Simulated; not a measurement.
```yaml
crystal:
  periodic: [false, false, false]
  atoms:
    - {symbol: Mo, position_ang: [0.775899, 0.013816, 0.838357]}
    - {symbol: O, position_ang: [0.476931, 0.004045, 2.550519]}
    - {symbol: O, position_ang: [2.458577, 0.044933, 0.396488]}
    - {symbol: O, position_ang: [-0.315593, 1.336375, -0.150466]}
    - {symbol: C, position_ang: [-0.118757, 2.735798, -0.195498]}
    - {symbol: C, position_ang: [1.155439, 3.052113, -1.004430]}
    - {symbol: C, position_ang: [-1.354694, 3.324250, -0.903194]}
    - {symbol: C, position_ang: [-0.003265, 3.325519, 1.225128]}
    - {symbol: H, position_ang: [1.348215, 4.144781, -1.072445]}
    - {symbol: H, position_ang: [2.029587, 2.558378, -0.532048]}
    - {symbol: H, position_ang: [1.056019, 2.644230, -2.031449]}
    - {symbol: H, position_ang: [-1.456076, 2.873934, -1.911425]}
    - {symbol: H, position_ang: [-1.286461, 4.428480, -1.008008]}
    - {symbol: H, position_ang: [-2.269333, 3.075338, -0.327396]}
    - {symbol: H, position_ang: [0.866497, 2.884209, 1.754645]}
    - {symbol: H, position_ang: [-0.909894, 3.076810, 1.813268]}
    - {symbol: H, position_ang: [0.118266, 4.430053, 1.203173]}
    - {symbol: O, position_ang: [-0.286903, -1.330735, -0.158358]}
    - {symbol: C, position_ang: [-0.192253, -2.737648, -0.057171]}
    - {symbol: C, position_ang: [-0.531756, -3.196971, 1.375178]}
    - {symbol: C, position_ang: [-1.222939, -3.310563, -1.049129]}
    - {symbol: C, position_ang: [1.223865, -3.211349, -0.442764]}
    - {symbol: H, position_ang: [-0.480735, -4.302104, 1.481499]}
    - {symbol: H, position_ang: [0.171681, -2.732214, 2.096310]}
    - {symbol: H, position_ang: [-1.553143, -2.859417, 1.645576]}
    - {symbol: H, position_ang: [-2.235959, -2.944049, -0.786222]}
    - {symbol: H, position_ang: [-1.230623, -4.421809, -1.045978]}
    - {symbol: H, position_ang: [-0.990403, -2.956364, -2.073929]}
    - {symbol: H, position_ang: [1.973021, -2.761015, 0.240601]}
    - {symbol: H, position_ang: [1.466612, -2.870887, -1.470062]}
    - {symbol: H, position_ang: [1.318193, -4.317955, -0.400783]}
basis:
  gaussian: {orbitals: def2-TZVP, initial_orbitals: start.molden}
total_charge: -1
magnetization: {spin_polarized: true, initial_magnetization: 1}
hamiltonian: {xc: pbe0, dispersion: d4}
scf: {omitted_lower_state_checks: [starts]}
output: {orbitals: {seedname: orbitals}}
```

The file start.molden holds the orbitals of an earlier run on this structure, at another level or in another basis.

```sh
$ dft run in.yaml --threads 4 --pin off --events-out ev --progress --plain --max-ram 6963MiB
```

Does this run fit into the memory that it is given?

No. It has 520 basis functions, and the program plans for 9 GiB where 7 GiB are given.

The PBE0-D4/def2-TZVP single point behind this (31 atoms in its input) lasted 19 s of wall time on 4 threads of Arm Neoverse V1. The host was shared, and the program was a development build.
